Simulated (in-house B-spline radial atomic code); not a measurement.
A calculation on Lr III (Lr2+): its settings, and results tabulated from the run. Level of theory: scalar-relativistic (X2C) Hartree-Fock, spin-polarised, averaged over the determinants with the given up and down occupations, Fermi nucleus of rms radius 5.94651 fm; calculated with a radial B-spline atomic code at the basis-set limit.

Command:
```bash
python run_scf.py task.json out
```
Settings (nuclear radius in fm, mass in u):
```
Z                103
configuration    [Rn] 5f14 7s1
hamiltonian      x2c
method           hf
spin_polarised   True
nucleus          fermi
rms_radius       5.94651
atomic_mass      266.11987
speed_of_light   137.035999084
```

Output (hartree, bohr):
```
 radial grid: 80 intervals, B-splines of order 8, outer radius 60 bohr

 iter        energy (Eh)    residual
    1      -37539.206480    2.30e+00
    2      -37542.338875    2.30e-01
    3      -37542.886139    7.43e-02
    4      -37542.905392    3.10e-02
    5      -37542.907721    6.30e-03
    6      -37542.907945    1.00e-03
    7      -37542.907951    2.95e-04
    8      -37542.907954    3.62e-05
    9      -37542.907954    8.02e-06
   10      -37542.907954    4.17e-07

 total energy                    -37542.90795
 kinetic                           49462.0239
 electron-nucleus                -100189.0430
 electron-electron                 13184.1112

 orbital      occ     eigenvalue          <r>       <r^2>       <1/r>       r_max
 1s up      1.000     -5660.0318    0.0104077 0.000160772     184.069    0.005362
 1s down    1.000     -5660.0298    0.0104077 0.000160772     184.069    0.005362
 2s up      1.000     -1114.5930    0.0467095  0.00266514      44.986     0.03986
 2s down    1.000     -1114.5915    0.0467096  0.00266515     44.9859     0.03986
 2p up      3.000      -894.2026    0.0452808  0.00253912      29.015     0.03458
 2p down    3.000      -894.2023    0.0452808  0.00253912      29.015     0.03458
 3s up      1.000      -295.2580      0.12316    0.017544     15.4614      0.1148
 3s down    1.000      -295.2566      0.12316   0.0175442     15.4613      0.1148
 3p up      3.000      -234.8202     0.129482   0.0196026     11.3337      0.1196
 3p down    3.000      -234.8200     0.129482   0.0196026     11.3337      0.1196
 3d up      5.000      -186.5504     0.120105   0.0168661     9.97307     0.09906
 3d down    5.000      -186.5503     0.120105   0.0168661     9.97307     0.09906
 4s up      1.000       -82.2943      0.26548   0.0797261     6.42165      0.2549
 4s down    1.000       -82.2922     0.265485   0.0797291     6.42142      0.2549
 4p up      3.000       -62.3179     0.288849   0.0949349     5.04967       0.276
 4p down    3.000       -62.3172     0.288846   0.0949335     5.04972       0.276
 4d up      5.000       -43.8422     0.300348    0.103786     4.43758      0.2803
 4d down    5.000       -43.8418     0.300347    0.103785      4.4376      0.2803
 5s up      1.000       -20.3927      0.54016    0.326247     2.82816      0.5175
 5s down    1.000       -20.3890     0.540233     0.32633     2.82751      0.5175
 5p up      3.000       -13.8421     0.610048    0.417866     2.28172       0.577
 5p down    3.000       -13.8409     0.609967    0.417757     2.28206       0.577
 4f up      7.000       -26.1733     0.289278   0.0968467     4.06242      0.2388
 4f down    7.000       -26.1731     0.289276   0.0968458     4.06244      0.2388
 5d up      5.000        -7.3080     0.707146    0.568242     1.88857       0.645
 5d down    5.000        -7.3068     0.707108    0.568205     1.88876       0.645
 6s up      1.000        -3.6732      1.19069     1.58757     1.15859       1.085
 6s down    1.000        -3.6624      1.19323     1.59414     1.15504       1.086
 6p up      3.000        -1.9868      1.49199     2.51208    0.873374        1.31
 6p down    3.000        -1.9787      1.47865     2.46026    0.880161       1.308
 5f up      7.000        -1.3696     0.973496     1.14163     1.35492      0.7629
 5f down    7.000        -1.3685     0.972106     1.13699     1.35597      0.7628
 7s up      1.000        -0.7576      3.12281     10.8512    0.402286       2.791
```


One-electron X2C: radii and densities carry no picture-change correction, so inner-shell <1/r> comes out high (for 1s by about 2 % at Z = 33, 5 % at 54, 10 % at 75, 30 % at 118) and <r> low.

Time and hardware: a run of the calculation behind this needed 0.36 s (wall time) on one thread (processor not recorded).
